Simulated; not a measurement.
The same ligand exchange along the group B, Al, Ga.

Isolated molecules relaxed with PBE0-D4/def2-TZVP; ΔE leaves out vibrations. CCSD(T)/CBS is the MP2 limit (def2-TZVPP, def2-QZVPP) plus CCSD(T) − MP2 in def2-TZVPP, frozen cores. This one scheme is used for every species. DFT in def2-TZVPP. For Ga outer-core shells are correlated without core-valence functions, which leaves a few kJ/mol of doubt a bond. Scalar relativity is left out up to krypton. Each species was taken in one conformer, which may not be the lowest.

```
                                                            reaction  CCSD(T)/CBS(def2) (kJ/mol)
                 `CB[SiH3]` + `NC(O)(F)F` → `OC(F)(F)N[SiH3]` + `BC`                         -65
`[CH3][AlH][SiH3]` + `NC(O)(F)F` → `OC(F)(F)N[SiH3]` + `[CH3][AlH2]`                         -40
`[CH3][GaH][SiH3]` + `NC(O)(F)F` → `OC(F)(F)N[SiH3]` + `[CH3][GaH2]`                           ?
```

Fill in the missing values. (An estimate is asked.)

The program gave: `[CH3][GaH][SiH3]` + `NC(O)(F)F` → `OC(F)(F)N[SiH3]` + `[CH3][GaH2]`: -27.4 kJ/mol.

Largest T1 diagnostic: 0.012, for `[CH3][GaH][SiH3]`.

Wall-clock times of runs on species here: CCSD(T)/def2-QZVPP single point (2 runs), 6.5 s to 6.2 min each. They ran on 2 threads (processor not recorded), plus one NVIDIA H100 GPU for one of the runs. Some shared GPUs; development build.
